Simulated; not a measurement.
PBE against PBE0 for OsC. Each level is taken at its own relaxed geometries (where no basis is named, def2-TZVP with def2 ECPs; DFT functionals carry a dispersion term only where D3 is named).

The structure compared is the lowest at PBE0 among those that both levels reach and that pass the checks made (modes over 15 cm⁻¹, clear bonding, no singlet with degenerate open orbitals and, where defined, T1 under 0.022 for singlets or 0.03 for open shells and <S²> within 0.1 of the pure value). Its geometry at PBE0:

```xyz
2

Os    -0.0077     0.0226    -0.8262
C      0.0077    -0.0226     0.8262
```
Charge 0, spin multiplicity 3.

```tsv
quantity	PBE	r2SCAN	B3LYP (VWN5)	PBE0
quintet above triplet (kcal/mol)	(withheld)	38.1	43.3	39.8
septet above triplet (kcal/mol)	(withheld)	84.9	95.7	88.3
mean C–Os bond of the triplet (Å)	(withheld)	1.664	1.663	1.653
highest mode of the triplet (cm⁻¹)	(withheld)	1106	1105	1130
```

Question: Estimate the withheld PBE values from the levels shown.

Answer: 
- quintet above triplet (kcal/mol), PBE: 43.7
- septet above triplet (kcal/mol), PBE: 100.3
- mean C–Os bond of the triplet (Å), PBE: 1.672
- highest mode of the triplet (cm⁻¹), PBE: 1094

PBE − PBE0: quintet above triplet (kcal/mol) +3.9; septet above triplet (kcal/mol) +12.0; mean C–Os bond of the triplet (Å) +0.019; highest mode of the triplet (cm⁻¹) -35.

Energy differences are electronic, without zero-point terms. Open shells are unrestricted. Multiplicity 1 is left out (one determinant for a degenerate state at PBE0). The multiplicity alone is fixed; the levels may sit in different spatial states. CCSD(T) was run as well, but none of its ends passes the checks.

PBE0 is itself an approximate functional, so these are differences between two approximations. Differences are taken before rounding.
Like structures have the same bonds, angles within 12° and torsions within 30°; open shells and d-metal species must also agree within 0.045 Å and 12 % in the top mode, and such a diatomic may not be both longer by over 0.015 Å and stiffer by over 3 % at one level, to screen out the grossest mismatches of electronic state.
Spin–orbit coupling is left out, which matters for heavy atoms.
Bonds are judged by distance (1.2 times the sum of covalent radii, 1.32 for bridging hydrogen, 1.5 where pieces are held stiffly; atoms across a flat four-ring of two O, N, S or halogen bridges, and doubly bridged s-block atoms, are not joined).
